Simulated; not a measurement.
Input (B3LYP-D3(BJ)/def2-TZVP):

Input:
```yaml
crystal:
  periodic: [false, false, false]
  atoms:
    - {symbol: N, position_ang: [0.14936238, 0.88666420, -0.22973799]}
    - {symbol: H, position_ang: [-0.08761350, -0.08968508, 0.04307701]}
    - {symbol: H, position_ang: [-0.62090210, 1.28245670, -0.77954289]}
    - {symbol: H, position_ang: [1.00806599, 0.87970311, -0.79152676]}
    - {symbol: F, position_ang: [-0.35909196, -1.75074067, 0.50209473]}
    - {symbol: H, position_ang: [-0.43714959, -2.65810777, 0.72551808]}
    - {symbol: H, position_ang: [0.29406752, 1.44719586, 0.61764246]}
basis:
  gaussian:
    orbitals: def2-TZVP
hamiltonian:
  xc: b3lyp
  dispersion: d3bj
total_charge: 1
relax: {f_tol: 0.002, max_steps: 150}
```

Output:

```
Functional definition: B3LYP
integrals: 0.02 GiB planned
531 factors; their error is unknown
mean field: 0.18 GiB planned
mean field evaluation 1: about -4268.4696 eV, gradient 1.0e2 eV
mean field evaluation 2: about -4253.1308 eV, gradient 1.4e2 eV
mean field evaluation 4: about -4283.9380 eV, gradient 7.3e0 eV
mean field evaluation 8: about -4284.0232 eV, gradient 3.8e-2 eV
mean field evaluation 16: about -4284.0231 eV, gradient 8.5e-6 eV
mean field -4284.02307811 eV, -157.4349443055 hartree, gradient 8.5e-6 eV, S^2 0.000000; 0 other end points of the search recorded, 0 dependent functions left out
the calculation of the forces begins
reference -4284.02323659 eV, -157.4349501296 hartree; 10, 10 occupied and 82, 82 virtual orbitals, 531 factors
relax step   1: F+E_penalty+E_count = -4284.10409235 eV  Δ(F+E_penalty+E_count) = +0.000e0 eV  max|allowed force component| = 3.289e-1 eV/Å  Δτ_max = 0.0000 Å  (24 SCF iters, accepted)
these checks for a lower state are left out or cut short: starts, cluster_reference, orbital_swaps, neighbouring_geometries, increment
integrals: 0.02 GiB planned
531 factors; their error is unknown
mean field: 0.18 GiB planned
mean field -4284.02637443 eV, -157.4350654430 hartree, gradient 6.0e-6 eV, S^2 0.000000; 0 other end points of the search recorded, 0 dependent functions left out
the calculation of the forces begins
reference -4284.02653234 eV, -157.4350712460 hartree; 10, 10 occupied and 82, 82 virtual orbitals, 531 factors
relax step   2: F+E_penalty+E_count = -4284.10753951 eV  Δ(F+E_penalty+E_count) = -3.447e-3 eV  max|allowed force component| = 1.180e-1 eV/Å  Δτ_max = 0.0226 Å  (27 SCF iters, accepted)
these checks for a lower state are left out or cut short: starts, cluster_reference, orbital_swaps, neighbouring_geometries, increment
integrals: 0.02 GiB planned
531 factors; their error is unknown
mean field: 0.18 GiB planned
mean field -4284.02706257 eV, -157.4350907317 hartree, gradient 6.0e-6 eV, S^2 0.000000; 0 other end points of the search recorded, 0 dependent functions left out
the calculation of the forces begins
reference -4284.02722031 eV, -157.4350965284 hartree; 10, 10 occupied and 82, 82 virtual orbitals, 531 factors
relax step   3: F+E_penalty+E_count = -4284.10827936 eV  Δ(F+E_penalty+E_count) = -7.399e-4 eV  max|allowed force component| = 9.383e-3 eV/Å  Δτ_max = 0.0224 Å  (28 SCF iters, accepted)
these checks for a lower state are left out or cut short: starts, cluster_reference, orbital_swaps, neighbouring_geometries, increment
integrals: 0.02 GiB planned
531 factors; their error is unknown
mean field: 0.18 GiB planned
mean field evaluation 32: about -4284.0257 eV, gradient 3.9e-3 eV
mean field -4284.02738763 eV, -157.4351026774 hartree, gradient 6.0e-6 eV, S^2 0.000000; 0 other end points of the search recorded, 0 dependent functions left out
the calculation of the forces begins
reference -4284.02754521 eV, -157.4351084685 hartree; 10, 10 occupied and 82, 82 virtual orbitals, 531 factors
relax step   4: F+E_penalty+E_count = -4284.10863458 eV  Δ(F+E_penalty+E_count) = -3.552e-4 eV  max|allowed force component| = 6.455e-2 eV/Å  Δτ_max = 0.0192 Å  (27 SCF iters, accepted)
these checks for a lower state are left out or cut short: starts, cluster_reference, orbital_swaps, neighbouring_geometries, increment
integrals: 0.02 GiB planned
531 factors; their error is unknown
mean field: 0.18 GiB planned
mean field -4284.02871978 eV, -157.4351516330 hartree, gradient 7.6e-6 eV, S^2 0.000000; 0 other end points of the search recorded, 0 dependent functions left out
the calculation of the forces begins
reference -4284.02887735 eV, -157.4351574237 hartree; 10, 10 occupied and 82, 82 virtual orbitals, 531 factors
relax step   5: F+E_penalty+E_count = -4284.11023517 eV  Δ(F+E_penalty+E_count) = -1.601e-3 eV  max|allowed force component| = 3.161e-1 eV/Å  Δτ_max = 0.0701 Å  (27 SCF iters, accepted)
these checks for a lower state are left out or cut short: starts, cluster_reference, orbital_swaps, neighbouring_geometries, increment
integrals: 0.02 GiB planned
531 factors; their error is unknown
mean field: 0.18 GiB planned
mean field -4284.03168008 eV, -157.4352604219 hartree, gradient 6.9e-6 eV, S^2 0.000000; 0 other end points of the search recorded, 0 dependent functions left out
the calculation of the forces begins
reference -4284.03183922 eV, -157.4352662703 hartree; 10, 10 occupied and 82, 82 virtual orbitals, 531 factors
relax step   6: F+E_penalty+E_count = -4284.11350927 eV  Δ(F+E_penalty+E_count) = -3.274e-3 eV  max|allowed force component| = 2.113e-2 eV/Å  Δτ_max = 0.0736 Å  (27 SCF iters, accepted)
these checks for a lower state are left out or cut short: starts, cluster_reference, orbital_swaps, neighbouring_geometries, increment
integrals: 0.02 GiB planned
531 factors; their error is unknown
mean field: 0.18 GiB planned
mean field -4284.03166783 eV, -157.4352599717 hartree, gradient 5.0e-6 eV, S^2 0.000000; 0 other end points of the search recorded, 0 dependent functions left out
the calculation of the forces begins
reference -4284.03182715 eV, -157.4352658265 hartree; 10, 10 occupied and 82, 82 virtual orbitals, 531 factors
relax step   7: F+E_penalty+E_count = -4284.11359419 eV  Δ(F+E_penalty+E_count) = -8.492e-5 eV  max|allowed force component| = 5.879e-3 eV/Å  Δτ_max = 0.0107 Å  (28 SCF iters, accepted)
these checks for a lower state are left out or cut short: starts, cluster_reference, orbital_swaps, neighbouring_geometries, increment
integrals: 0.02 GiB planned
531 factors; their error is unknown
mean field: 0.18 GiB planned
mean field evaluation 64: about -4284.0316 eV, gradient 5.0e-6 eV
mean field -4284.03164303 eV, -157.4352590605 hartree, gradient 5.0e-6 eV, S^2 0.000000; 0 other end points of the search recorded, 0 dependent functions left out
the calculation of the forces begins
reference -4284.03180237 eV, -157.4352649159 hartree; 10, 10 occupied and 82, 82 virtual orbitals, 531 factors
relax step   8: F+E_penalty+E_count = -4284.11359757 eV  Δ(F+E_penalty+E_count) = -3.386e-6 eV  max|allowed force component| = 7.781e-4 eV/Å  Δτ_max = 0.0022 Å  (30 SCF iters, accepted)
integrals: 0.02 GiB planned
531 factors; their error is unknown
mean field: 0.18 GiB planned
mean field -4284.03164303 eV, -157.4352590605 hartree, gradient 5.0e-6 eV, S^2 0.000000; 1 other end points of the search recorded, 0 dependent functions left out
the calculation of the forces begins
reference -4284.03180237 eV, -157.4352649159 hartree; 10, 10 occupied and 82, 82 virtual orbitals, 531 factors
Total energy: -4284.11375691 eV, -157.4382766897 hartree
Atom 0 at     0.171396     0.858184    -0.235784 Å, force    -0.000006     0.000360    -0.000073 eV/Å
Atom 1 at     0.045163    -0.143216    -0.003643 Å, force     0.000194    -0.000431     0.000001 eV/Å
Atom 2 at    -0.647614     1.193558    -0.749412 Å, force    -0.000016     0.000023     0.000025 eV/Å
Atom 3 at     1.007418     0.983716    -0.811597 Å, force     0.000054     0.000123    -0.000059 eV/Å
Atom 4 at    -0.490768    -1.683274     0.590280 Å, force    -0.000161    -0.000778     0.000281 eV/Å
Atom 5 at    -0.409797    -2.608351     0.669177 Å, force    -0.000031     0.000613    -0.000154 eV/Å
Atom 6 at     0.270941     1.396870     0.628503 Å, force    -0.000034     0.000089    -0.000022 eV/Å
Dipole moment:     0.305158     0.668658    -0.307505 e Å
```
